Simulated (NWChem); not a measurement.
|  | SMILES | formula | geometry optimised at |
|---|---|---|---|
| A | [NH2][Al]([NH2])[OH] | AlN2H5O | PBE0/def2-SVP |
| B | C(=C/F)/[SiH3] | C2H5FSi | PBE0/def2-SVP |
| C | NB(N)O | BN2H5O | PBE0/def2-SVP |
| D | [SiH3]/C=C\Cl | C2H5ClSi | PBE0/def2-SVP |

### Question
Rank by lowest singlet excitation energy, lowest first, as NWChem gives it at PBE/def2-SVPD, TDA. Flexible species stand in one conformer each, which need not be the lowest.

### Answer
A (4.51 eV), C (4.93 eV), D (5.86 eV), B (6.50 eV)
